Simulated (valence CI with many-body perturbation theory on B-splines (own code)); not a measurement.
## Mc¹¹⁰⁺: input, log and results

Calculated by configuration interaction combined with many-body perturbation theory (CI+MBPT): three valence electrons over a frozen Dirac-Fock core [He], radial functions for each j: 6 s, 6 p, 5 d, 3 f, 1 g, with the one-electron correlation potential Σ1 (screened to all orders), the two-electron term Σ2, the three-electron term Σ3, Breit, model QED; selected single and double excitations, second order for the rest, scaled by the run's own slope (own B-spline code, finite nucleus).

Command, and the settings that its task file holds:

```sh
python run_cv.py task.json out
```

```
atom Mc  Z=115  mass_number=290  rms_radius_fm=6.1036
core [He]
valence 2s2 2p1
avg = 1
basis = S
breit = 1
cap = 10000
capref = 1200
cscale = 1
de = 0.0
dress = 0
eps = 2e-08
extrap = 1
h = 0.27
hh = 1
l2 = 3
lcore = 6
maxit = 60
n2 = 5
natural = 1
nlev = 20
nno = [3, 3, 3, 2, 1]
nroot = 26
nsp = [3, 3, 2, 1, 0]
pt2 = 1
qed = 1
rmax = 0.35
rpa = 1
s1 = 1
s2 = 1
s3 = 1
screen = 1
tol = 2e-05
whole = 1
```

It took 3.1 s on 1 thread of Arm Neoverse V2, on a shared host.

Log. The first blocks belong to the next ion, which gives the ionisation energy. Fields: 2J, parity (1 odd), roots, reference size, generating configurations, candidates as configurations/state functions, variational space P, stored matrix elements, Davidson steps; e2 is the range of second-order energies in hartree. The first line gives the box (bohr), its intervals, the orbitals and the steps of their self-consistent field. Window is the range of levels sought, series limit the energy at which the first omitted orbital would enter, core excitation an estimate of the first excitation out of the core, left out the lowest levels not solved, and shifts from estimates the range by which levels moved from their first estimate, all in cm⁻¹.

```
rmax 0.3 intervals 48 orbitals 36 references ['2s2 2p', '2s 2p2', '2p3'] scf 2 t 0.2
2J=0 par=0 roots 2 ref 15 generators 2 cand 92/92 P 107/107 nnz 0 it 0
   second order: generators 2 cand 0/0 e2 -0.00000 -0.00000
2J=0 par=1 roots 2 ref 11 generators 3 cand 73/73 P 84/84 nnz 0 it 0
   second order: generators 3 cand 0/0 e2 -0.00000 -0.00000
2J=2 par=1 roots 2 ref 28 generators 2 cand 188/188 P 215/215 nnz 0 it 0
2J=2 par=1 roots 2 ref 28 generators 2 cand 1/1 P 216/216 nnz 0 it 0
   second order: generators 2 cand 0/0 e2 -0.00000 -0.00000
reference levels 291, estimated 99, window 274741533 1/cm; series limit 362151139, core excitation 1341981901
2J=1 par=1 roots 7 ref 32 generators 6 cand 168/226 P 1418/2072 nnz 0 it 4
2J=1 par=1 roots 7 ref 32 generators 6 cand 118/145 P 1441/2113 nnz 0 it 4
   second order: generators 9 cand 240/295 e2 -0.00000 -0.00000
2J=1 par=0 roots 8 ref 34 generators 7 cand 167/211 P 1404/2080 nnz 0 it 4
2J=1 par=0 roots 8 ref 34 generators 7 cand 130/148 P 1427/2117 nnz 0 it 3
   second order: generators 10 cand 128/138 e2 -0.00000 -0.00000
2J=3 par=1 roots 5 ref 47 generators 6 cand 464/892 P 1472/2899 nnz 1.1e+06 it 4
2J=3 par=1 roots 5 ref 47 generators 7 cand 443/873 P 1498/2950 nnz 1.2e+06 it 4
   second order: generators 9 cand 586/1277 e2 -0.00000 -0.00000
2J=3 par=0 roots 5 ref 45 generators 6 cand 581/1160 P 1440/2870 nnz 1.1e+06 it 4
2J=3 par=0 roots 5 ref 45 generators 6 cand 419/832 P 1489/2977 nnz 1.2e+06 it 4
   second order: generators 7 cand 370/725 e2 -0.00000 -0.00000
2J=5 par=0 roots 3 ref 39 generators 3 cand 400/898 P 1399/3060 nnz 1.3e+06 it 4
2J=5 par=0 roots 3 ref 39 generators 4 cand 381/935 P 1418/3103 nnz 1.3e+06 it 3
   second order: generators 6 cand 362/892 e2 -0.00000 -0.00000
2J=5 par=1 roots 2 ref 36 generators 2 cand 399/906 P 1363/3024 nnz 1.3e+06 it 4
2J=5 par=1 roots 2 ref 36 generators 3 cand 368/877 P 1391/3090 nnz 1.4e+06 it 4
   second order: generators 4 cand 340/811 e2 -0.00000 -0.00000
left out: unestimated 414450606, estimated 306600880, shifts from estimates -0 to 4
operators 0.1
```

The Davidson iterations converged. The settings are bad on purpose, so the numbers may not be properties of the ion.

No measured spectrum was set against this ion. As an estimate, large intervals hold to a few tenths of a per cent, small ones and those within an open d or f shell to about a per cent. The start configuration was taken from a lighter ion of the sequence.

- Valence energy: -6452.847 hartree
- Ionisation energy: 57654 eV
- Reference configurations for the orbitals: 2s2 2p, 2s 2p2, 2p3
- Radial orbitals: 36
- Box radius: 0.35 bohr
- Largest variational space: 3103
- Lowest levels: (2s^2 2p1/2) J=1/2 0, (2s 2p1/2^2) J=1/2 470, (2s^2 2p3/2) J=3/2 13332, (2s 2p1/2 2p3/2) J=3/2 [a] 13595, (2s 2p1/2 2p3/2) J=5/2 13626, (2s 2p1/2 2p3/2) J=3/2 [b] 13789, (2s 2p1/2 2p3/2) J=1/2 13796, (2p1/2^2 2p3/2) J=3/2 14260, (2s 2p3/2^2) J=5/2 26972, (2s 2p3/2^2) J=1/2 27189, (2s 2p3/2^2) J=3/2 27193, (2p1/2 2p3/2^2) J=3/2 27479, (2p1/2 2p3/2^2) J=5/2 27487, (2p1/2 2p3/2^2) J=1/2 27613 eV

Levels are named by their leading jj configuration (3d3/2^4 stands for four electrons in 3d with j = 3/2), which in mixed levels can hold well under half, so a name can repeat and another be missing. Letters in brackets count levels of one name in rising energy.
